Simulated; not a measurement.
Cartesian coordinates in Å:
```
S 0.441 -1.132 -1.571
C -0.242 -1.332 0.111
O -0.765 -0.184 0.664
Sn 0.263 1.516 0.538
H -0.726 -0.836 -2.168
H -1.022 -2.097 0.076
H 0.610 -1.736 0.677
H -0.094 2.297 -0.930
H -0.380 2.360 1.871
H 1.916 1.145 0.731
```

The species carries charge 0 and has multiplicity 1. Sn: def2 effective core potential.

(1) List the ωB97M-V/def2-TZVPP orbital energies in eV. (Best estimate.)

Results:

(1) The program gave: Occupied: -2426.85, -525.76, -283.60, -220.82, -163.94, -163.86, -163.73, -143.22, -97.82, -97.76, -97.75, -32.03, -31.40, -31.38, -31.28, -31.27, -30.13, -24.01, -20.38, -17.51, -15.73, -14.94, -14.34, -12.75, -11.89, -11.60, -10.54, -10.12, -9.44. Lowest empty: 1.04, 2.07, 2.23, 2.40, 2.74, 3.33, 3.79, 4.25.

Wall-clock time of a run on this molecule (10 atoms): wB97M-V/def2-TZVPP single point, 12 s. It ran on 4 threads of Arm Neoverse V1. The host was shared, and the program was a development build.
